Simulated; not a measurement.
Reactions of Cl$_{3}$HSn, SMILES `[Cl][SnH]([Cl])[Cl]`.

Calculated with an electronic-structure code (gas phase, PBE0-D4/def2-TZVP geometries, no zero-point term in ΔE). CCSD(T)/CBS adds triple-zeta CCSD(T) − MP2 to the extrapolated MP2 energy (def2 sets, frozen cores). This one scheme is used for every species, atoms too. Functionals use def2-TZVPP. Open shells (•) are unrestricted, without spin–orbit coupling. def2 core potentials past Kr. Bonds to Br, Hf, In, Mg, Sn are less sure, by a few kJ/mol each and by 10 to 20 or more in all where they break to atoms, as the def2 sets lack core-valence functions. Scalar relativity is left out up to krypton. Each species was taken in one conformer, which may not be the lowest. Close contacts that the SMILES don't draw, and that count in the energies: H···Hf 2.72 Å in `C[S][Hf]([S]C)([S]C)[S]C`; H···Hf 2.72 Å in `C[S][Hf]([Cl])([S]C)[S]C`.

| reaction | CCSD(T)/CBS(def2) (kJ/mol) |
| --- | --- |
| `[Cl][SnH]([Cl])[Cl]` + `BCB` → `B[CH2][SnH]([Cl])[Cl]` + `BCl` | -16 |
| `[Cl][SnH]([Cl])[Cl]` + `[CH3][Al]([OH])[CH2]F` → `[CH3][Sn]([Cl])([Cl])[Cl]` + `[OH][AlH][CH2]F` | -7 |
| `[Cl][SnH]([Cl])[Cl]` + `[SiH3][O][In]([SH])[O][SiH3]` → `[SH][Sn]([Cl])([Cl])[Cl]` + `[SiH3][O][InH][O][SiH3]` | ? |
| `[Cl][SnH]([Cl])[Cl]` + CH₃OH → `C[O][SnH]([Cl])[Cl]` + HCl | 54 |
| `[Cl][SnH]([Cl])[Cl]` + HBr → `[Cl][SnH]([Cl])[Br]` + HCl | ? |
| `[Cl][SnH]([Cl])[Cl]` + `C[S][Hf]([S]C)([S]C)[S]C` → `C[S][SnH]([Cl])[Cl]` + `C[S][Hf]([Cl])([S]C)[S]C` | -66 |
| `[Cl][SnH]([Cl])[Cl]` + `C[O][Al]([OH])[SiH3]` → `C[O][SnH]([Cl])[Cl]` + `[OH][Al]([SiH3])[Cl]` | 21 |
| `[Cl][SnH]([Cl])[Cl]` + `[NH2][MgH]` → `[Cl][SnH2][Cl]` + `[NH2][Mg][Cl]` | ? |
| `[Cl][SnH]([Cl])[Cl]` → H• + `[Cl][Sn]([Cl])[Cl]`• | 318 |
| `[Cl][SnH]([Cl])[Cl]` + `[CH3][In]([F])[SiH3]` → `[F][SnH]([Cl])[Cl]` + `[CH3][In]([SiH3])[Cl]` | -20 |

Q: Fill in the missing values. (Estimate.)

A: The calculation gave: `[Cl][SnH]([Cl])[Cl]` + `[SiH3][O][In]([SH])[O][SiH3]` → `[SH][Sn]([Cl])([Cl])[Cl]` + `[SiH3][O][InH][O][SiH3]`: +18.8 kJ/mol; `[Cl][SnH]([Cl])[Cl]` + HBr → `[Cl][SnH]([Cl])[Br]` + HCl: -16.3 kJ/mol; `[Cl][SnH]([Cl])[Cl]` + `[NH2][MgH]` → `[Cl][SnH2][Cl]` + `[NH2][Mg][Cl]`: -116.6 kJ/mol.

Largest T1 diagnostic: 0.015, for `C[S][Hf]([S]C)([S]C)[S]C`.

Wall-clock times of runs on species here (2 to 21 atoms): PBE0-D4/def2-TZVPP single point (27 runs), 0.2 to 9.5 s each on 2 to 4 threads, plus one NVIDIA H100 GPU for 3 of the runs; PBE0-D4/def2-TZVP relaxation (27 runs), 0.65 s to 2 min each on 2 to 4 threads, plus one NVIDIA H100 GPU for 5 of the runs; CCSD(T)/def2-TZVPP single point (27 runs), 0.25 s to 6.1 min each on 2 to 4 threads, plus one NVIDIA H100 GPU for 6 of the runs; PBE0-D4/def2-TZVP vibrational analysis (22 runs), 1.5 s to 8 min each on 2 to 4 threads, plus one NVIDIA H100 GPU for 2 of the runs. They ran on various AMD EPYC, Arm Neoverse and Intel Xeon processors (where recorded). Some hosts and some GPUs were shared with other jobs. The program was a development build.
